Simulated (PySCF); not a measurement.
NICS in rings of unrelated molecules.

Probes without a nucleus sit at each ring's centroid and 1 Å off its mean plane on both sides; NICS is minus the shielding there, NICSzz its component along the normal. Level: GIAO PBE0/pcSseg-1 (PySCF, non-relativistic, gas phase) on the GFN2-xTB geometries, one conformer each. Atom numbers follow the mapped SMILES.

Question: Order these rings by mean NICS(1)zz, lowest (most negative) first (ppm).
A. ring C3–C4–P5–C6–P9 in `[CH2:1]=[CH:2][c:3]1[cH:4][p-:5][c:6]([O:7][CH3:8])[p:9]1` (charge -1)
B. ring C4–C5–C6–C7–C8 in `[CH3:1][CH2:2][N:3]=[C:4]1[CH2:5][CH2:6][CH2:7][CH2:8]1`
C. ring C4–C5–C6–C7–N8 in `[CH3:1][CH2:2][CH2:3][C@@H:4]1[CH:5]=[CH:6][CH2:7][NH:8]1`
D. ring C3–C4–O5–C6–N10 in `[O:1]=[CH:2][c:3]1[cH:4][o:5][c:6]([CH2:7][CH2:8][SiH3:9])[n:10]1`
E. ring Si4–C5–C6–C7–C10 in `[CH3:1][C:2]#[C:3][Si@H:4]1[CH2:5][CH:6]=[C:7]([C:8]#[N:9])[CH2:10]1`

Answer: D (-25.7), A (-23.0), C (-4.5), B (-2.8), E (-1.6).

```json
{"SMILES": "O=Cc1coc(CC[SiH3])n1", "ring": "5-membered ring with N and O; formal bonds all aromatic", "NICS(0)": "-10.7", "NICS(1)": "-10.1", "NICS(1)zz": "-25.7", "HOMA": "0.50", "rms pucker (Å)": "0.00", "ring atoms with four or more neighbours": "0"}
{"SMILES": "C=Cc1c[p-]c(OC)p1", "ring": "5-membered ring with 2 P; formal bonds all aromatic", "NICS(0)": "-9.8", "NICS(1)": "-9.9", "NICS(1)zz": "-23.0", "HOMA": "0.74", "rms pucker (Å)": "0.00", "ring atoms with four or more neighbours": "0"}
{"SMILES": "CCC[C@@H]1C=CCN1", "ring": "5-membered ring with N; formal bonds 1 double, 4 single", "NICS(0)": "-3.2", "NICS(1)": "-3.1", "NICS(1)zz": "-4.5", "HOMA": "–", "rms pucker (Å)": "0.07", "ring atoms with four or more neighbours": "2"}
{"SMILES": "CCN=C1CCCC1", "ring": "5-membered carbocycle; formal bonds all single", "NICS(0)": "-1.4", "NICS(1)": "-3.1", "NICS(1)zz": "-2.8", "HOMA": "–", "rms pucker (Å)": "0.17", "ring atoms with four or more neighbours": "4"}
{"SMILES": "CC#C[Si@H]1CC=C(C#N)C1", "ring": "5-membered ring with Si; formal bonds 1 double, 4 single", "NICS(0)": "-2.5", "NICS(1)": "-3.0", "NICS(1)zz": "-1.6", "HOMA": "–", "rms pucker (Å)": "0.01", "ring atoms with four or more neighbours": "3"}
```

NICS(0) gives another order. The isotropic NICS(1) ties some rings at the printed digit and otherwise keeps the order. HOMA uses Krygowski's 1993 parameters; it is left out where a ring has a four-coordinate atom, a triple bond, no multiple bond or a kind of bond without parameters. NICS(1) and NICS(1)zz are means over the two faces.

Timing: 5 timed runs behind this (PBE0/pcSseg-1 NMR shielding; inputs of 16 to 21 atoms) took 31 to 65 s of wall time each (median 40 s), on one thread of Arm Neoverse V1 or Arm Neoverse V2 (where recorded). Some hosts were shared with other jobs, which can slow a run.
